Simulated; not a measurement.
Born–Oppenheimer molecular dynamics of CH4NSb (7 atoms, charge 0, multiplicity 1). It starts at the highest image of a converged band, a first-order saddle point between two minima.

The calculation used RKS r2SCANh/def2-SVP.

* ensemble: NVE (velocity Verlet)
* time step: 0.5 fs
* steps asked: 200
* starting velocities drawn for: 100 K
* seed: 12042

Frames 2.5 fs apart, positions in Å.

Velocities at 0.0 fs (Å/ps):

```
C -0.89 0.25 1.12
N 2.70 -0.18 -1.29
Sb -0.31 0.03 -0.25
H 6.15 1.32 5.43
H 10.99 5.55 15.18
H 8.94 1.34 1.53
H -15.29 -11.68 12.75
```

```xyz
7
Properties=species:S:1:pos:R:3 time_fs=0.0 energy_less_start_eV=0.000 T=100
C -0.811 -0.432 -0.648
N -0.490 -0.301 0.587
Sb 1.452 0.152 1.369
H -1.878 -0.443 -0.925
H -0.084 -0.543 -1.473
H -0.267 0.859 1.233
H 2.079 0.707 -0.143
7
Properties=species:S:1:pos:R:3 time_fs=2.5 energy_less_start_eV=0.026 T=60
C -0.813 -0.431 -0.645
N -0.484 -0.301 0.584
Sb 1.451 0.152 1.368
H -1.868 -0.440 -0.913
H -0.057 -0.530 -1.439
H -0.245 0.864 1.237
H 2.043 0.680 -0.117
7
Properties=species:S:1:pos:R:3 time_fs=5.0 energy_less_start_eV=0.039 T=39
C -0.812 -0.430 -0.641
N -0.478 -0.302 0.582
Sb 1.450 0.152 1.368
H -1.878 -0.439 -0.912
H -0.037 -0.519 -1.423
H -0.224 0.878 1.245
H 2.023 0.666 -0.121
7
Properties=species:S:1:pos:R:3 time_fs=7.5 energy_less_start_eV=0.007 T=89
C -0.808 -0.429 -0.638
N -0.474 -0.304 0.583
Sb 1.449 0.151 1.368
H -1.888 -0.440 -0.919
H -0.033 -0.511 -1.429
H -0.201 0.909 1.260
H 2.021 0.668 -0.162
7
Properties=species:S:1:pos:R:3 time_fs=10.0 energy_less_start_eV=-0.067 T=204
C -0.803 -0.428 -0.637
N -0.472 -0.309 0.586
Sb 1.448 0.151 1.368
H -1.875 -0.444 -0.924
H -0.051 -0.503 -1.450
H -0.162 0.969 1.287
H 2.028 0.677 -0.211
7
Properties=species:S:1:pos:R:3 time_fs=12.5 energy_less_start_eV=-0.260 T=504
C -0.796 -0.427 -0.636
N -0.474 -0.317 0.588
Sb 1.447 0.151 1.367
H -1.851 -0.453 -0.925
H -0.083 -0.492 -1.480
H -0.081 1.072 1.336
H 2.036 0.686 -0.235
7
Properties=species:S:1:pos:R:3 time_fs=15.0 energy_less_start_eV=-0.708 T=1196
C -0.785 -0.425 -0.635
N -0.480 -0.331 0.590
Sb 1.446 0.151 1.367
H -1.846 -0.468 -0.922
H -0.110 -0.473 -1.514
H 0.067 1.233 1.416
H 2.038 0.692 -0.219
7
Properties=species:S:1:pos:R:3 time_fs=17.5 energy_less_start_eV=-1.244 T=2024
C -0.774 -0.425 -0.634
N -0.487 -0.350 0.589
Sb 1.444 0.151 1.365
H -1.857 -0.488 -0.911
H -0.123 -0.443 -1.540
H 0.294 1.451 1.529
H 2.035 0.699 -0.167
7
Properties=species:S:1:pos:R:3 time_fs=20.0 energy_less_start_eV=-1.519 T=2449
C -0.765 -0.425 -0.636
N -0.494 -0.372 0.587
Sb 1.441 0.152 1.364
H -1.854 -0.516 -0.892
H -0.118 -0.402 -1.546
H 0.587 1.690 1.661
H 2.038 0.713 -0.109
7
Properties=species:S:1:pos:R:3 time_fs=22.5 energy_less_start_eV=-1.466 T=2368
C -0.761 -0.427 -0.639
N -0.498 -0.394 0.588
Sb 1.438 0.152 1.363
H -1.832 -0.552 -0.876
H -0.099 -0.350 -1.529
H 0.924 1.892 1.792
H 2.056 0.741 -0.079
7
Properties=species:S:1:pos:R:3 time_fs=25.0 energy_less_start_eV=-1.239 T=2017
C -0.758 -0.429 -0.644
N -0.499 -0.413 0.592
Sb 1.434 0.153 1.362
H -1.814 -0.604 -0.878
H -0.068 -0.285 -1.500
H 1.278 2.008 1.901
H 2.091 0.782 -0.087
7
Properties=species:S:1:pos:R:3 time_fs=27.5 energy_less_start_eV=-0.986 T=1625
C -0.756 -0.432 -0.647
N -0.497 -0.428 0.598
Sb 1.430 0.155 1.361
H -1.808 -0.674 -0.910
H -0.035 -0.210 -1.467
H 1.610 2.014 1.976
H 2.130 0.820 -0.113
```

Of the whole run (100 fs, mean temperature of the second half 1212 K): The conserved energy stayed within 0.17 meV per atom of its start (net change -0.011 meV per atom), so the integration is sound. The kinetic energy rose, since the run started high on the potential surface and went downhill. A run of 0.1 ps of so small a system gives no equilibrium averages. The orbitals stay closed-shell, which can raise the energy where a bond breaks towards radicals; this wasn't checked here.

The run took 7.4 min on 2 threads of Arm Neoverse V2 (shared host), peak memory 0.19 GiB.
